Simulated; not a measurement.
Reactions of C2H8AlB, SMILES `CB[CH2][AlH2]`.

Calculated with an electronic-structure code (gas phase, PBE0-D4/def2-TZVP geometries, no zero-point term in ΔE). CCSD(T)/CBS is the MP2 limit (def2-TZVPP, def2-QZVPP) plus CCSD(T) − MP2 in def2-TZVPP, frozen cores. This one scheme is used for every species, atoms too. Functionals use def2-TZVPP. B3LYP here is the variant with VWN-RPA as its local correlation; programs differ in this. No spin–orbit coupling; open shells (•) take unrestricted orbitals. Spin–orbit coupling would lower the free atoms: a little for Al, B, C. Bonds to Ge are less sure, by a few kJ/mol each and by 10 to 20 or more in all where they break to atoms, as the def2 sets lack core-valence functions. Scalar relativity is left out up to krypton. One conformer a species, not always the lowest. Close contacts that the SMILES don't draw, and that count in the energies: H···Al 1.95 Å in `CB[NH][AlH2]`; S···B 2.24 Å in `CBC(C)=S`; H···Al 1.86 Å in `N[SiH2]B[CH2][AlH2]`.

| reaction | PBE0-D4 (eV) | ωB97X-V (eV) | B3LYP-D4 (eV) |
| --- | --- | --- | --- |
| `CB[CH2][AlH2]` → `C[BH][AlH2]` + `[CH2]` (triplet) | 5.68 | 5.79 | 5.64 |
| `CB[CH2][AlH2]` + `O[SiH](O)CF` → `O[SiH]([AlH2])CF` + `CBCO` | 2.55 | 2.63 | 2.65 |
| `CB[CH2][AlH2]` + `F[SiH2][NH][AlH2]` → `CB[NH][AlH2]` + `F[SiH2][CH2][AlH2]` | -0.31 | -0.25 | -0.20 |
| `CB[CH2][AlH2]` + `BC#C` → `C#CBBC` + `[CH3][AlH2]` | 0.43 | 0.43 | 0.43 |
| `CB[CH2][AlH2]` → Al• + B• + 2 C• + 8 H• | 43.63 | 43.67 | 43.67 |
| `CB[CH2][AlH2]` + `CC=S` → `CBC(C)=S` + `[CH3][AlH2]` | -0.01 | 0.09 | 0.04 |
| `CB[CH2][AlH2]` + `[SH][GeH3]` → `CB[S][GeH3]` + `[CH3][AlH2]` | -0.59 | -0.59 | -0.60 |
| `CB[CH2][AlH2]` + `N[SiH3]` → `N[SiH2]B[CH2][AlH2]` + CH₄ | -0.31 | -0.13 | -0.13 |
| `CB[CH2][AlH2]` + CH₃OH → `CBCOC` + `[AlH3]` | 1.18 | 1.07 | 1.10 |
| `CB[CH2][AlH2]` + `O[SiH](O)O` → `O[SiH](O)[O][AlH2]` + `CBC` | -1.27 | -1.38 | -1.42 |

**Question.** Give the CCSD(T)/CBS values in the same order. (Estimate.)

**Answer.** The calculation gave: 5.73, 2.76, -0.24, 0.48, 43.48, 0.09, -0.60, -0.17, 1.20, -1.37 eV.

Largest T1 diagnostic: 0.018, for Al•.

Wall-clock times of runs on species here (3 to 14 atoms): PBE0-D4/def2-TZVPP single point (25 runs), 0.25 to 7.5 s each; B3LYP-D4/def2-TZVPP single point (25 runs), 0.4 to 13 s each; MP2/def2-QZVPP single point (19 runs), 6 s to 19 min each; CCSD(T)/def2-QZVPP single point (6 runs), 4.8 s to 6.2 min each; PBE0-D4/def2-TZVP vibrational analysis (17 runs), 1.7 s to 7.4 min each; CCSD(T)/def2-TZVPP single point (25 runs), 0.55 s to 14 min each. They ran on 2 to 4 threads of various AMD EPYC, Arm Neoverse and Intel Xeon processors (where recorded). Some hosts were shared, and the program was a development build.
